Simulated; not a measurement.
Input:
A basis named .json is the Basis Set Exchange file of that set.

Input:
```yaml
crystal:
  periodic: [false, false, false]
  atoms:
    - {symbol: Nb, position_ang: [0.26755616, 0.12327837, 0.34899699]}
    - {symbol: O, position_ang: [1.52732369, -0.83754635, -0.31113136]}
    - {symbol: O, position_ang: [-0.47416462, -1.19608198, 1.29710490]}
    - {symbol: Cl, position_ang: [-1.14088677, 0.65968315, -1.30568617]}
basis:
  gaussian:
    orbitals: def2-TZVPPD.json
    fitting: {mean_field: def2-universal-jkfit, correlation: def2-TZVPPD-RIFIT.json}
total_charge: 1
magnetization: {spin_polarized: true, initial_magnetization: 1}
correlation: {method: mp2, electrons: outside_noble_gas}
```

### Question
Which total energy does the run end on?

### Answer
-666.22106 Eh (RI-MP2/def2-TZVPPD). The basis has 187 functions.

The spin state was set by rule; other spins were not relaxed.

The determinant is spin-contaminated: <S^2> is 1.22 against 0.75 for a pure state.
